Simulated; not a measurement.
The gradient vanishes at this geometry of SiH(OH)3.

```xyz
8

Si    -0.0488    -0.2059     0.2070
O      1.3999    -0.6765    -0.3816
H      2.1672    -0.5099     0.1663
O     -0.1263     1.4021     0.5129
H      0.0477     1.9996    -0.2171
O     -1.0754    -0.6827    -0.9701
H     -2.0067    -0.5081    -0.8323
H     -0.3576    -0.8188     1.5151
```
Charge 0, spin multiplicity 1.

Problem. Minimum or saddle, according to PBE0/def2-TZVP, restricted?

Solution. Minimum. Harmonic wavenumbers (cm⁻¹): 88, 249, 287, 318, 388, 392, 747, 784, 830, 848, 849, 907 (the lowest ones). Another start of this set ends 0.97 kcal/mol lower at this level (tetrahedral; that end against this one: another conformation, H–O–Si–O torsions 25/45/67/72/148/174° against 58/59/179/180°; C1).
